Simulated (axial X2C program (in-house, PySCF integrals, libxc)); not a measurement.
## Low determinants of TsO⁻ at the PBE0 level, two-component

Calculated with an axial X2C code built on PySCF integrals. Two-component (2c) means X2C with spin–orbit coupling and atomic mean-field two-electron Coulomb and Gaunt terms. Basis: Ts dyall-acv3z [15s17p12d9f1g], O dyall-av3z [7s6p3d2f] (cores contracted in-house); Gaussian nuclei, density fitting, unrestricted open shells. Masses: Ts 294 u (mass number), O 15.995 u.

Search at 2.203 Å (vertical energies from the lowest determinant):

| ΔE (eV) | state | electrons beyond evenly filled partner blocks | electrons in ±ω = 1/2, 3/2, 5/2, 7/2 |
| --- | --- | --- | --- |
| 0.00 | Ω = 0 | none | 68 38 16 4 |
| 0.40 | Ω = 2 | ω = 1/2, ω = 3/2 | 69 37 16 4 |
| 0.57 | Ω = 1 | ω = -1/2, ω = 3/2 | 69 37 16 4 |
| 1.25 | Ω = 1 | 2 × ω = 1/2 | 68 38 16 4 |
| 2.12 | Ω = 3 | 2 × ω = 3/2 | 68 38 16 4 |
| 2.92 | Ω = 1 | ω = -1/2, ω = 3/2 | 67 39 16 4 |
| 2.93 | Ω = 2 | ω = 1/2, ω = 3/2 | 67 39 16 4 |

Lowest determinant, Ω = 0 (closed shell): Re = 2.200 Å, ωe = 487.8 cm⁻¹.

The determinant in row 2 of the search, Ω = 2 (⟨Sz⟩ = 0.97, ⟨Lz⟩ = 1.03 at PBE0), was followed along the bond at PBE0; measured from the minimum of the lowest determinant it gives:

Te = 0.311 eV (2508 cm⁻¹), Re = 2.383 Å, ωe = 270.9 cm⁻¹.

Task: Compare the bond of the determinant in row 2 with that of the lowest one.

Result: At PBE0 its Re is 0.183 Å longer and its force constant, which goes as ωe², is 0.31 times that of the lowest determinant. T0 ≈ Te + Δωe/2 = 2508 + (-108) = 2400 cm⁻¹.

The search compares states at one distance, so a state with another bond length can lie lower; it is not exhaustive and yields mostly the lowest determinant of each block pattern, so other components and higher states of one pattern are missing. These are energies of single determinants, not of spin-adapted states; PBE0 term energies can be off by some tenths of an eV, and the functional has no current term. Open-shell Ω = 0 determinants with evenly filled partner blocks cannot be reached by this program, so the Ω shown need not be the lowest component. For an anion, determinants above electron detachment are held by the basis set. The highest occupied level of some functionals is positive through self-interaction error; at Hartree–Fock it is bound. Row 1 has a positive highest level at its minimum. Row 2 has a positive highest level at its minimum.

Timing: 3 timed runs behind this (inputs of 2 atoms) took 21 s to 2.3 min of wall time each, on one thread of Arm Neoverse N1. The hosts were shared with other jobs.
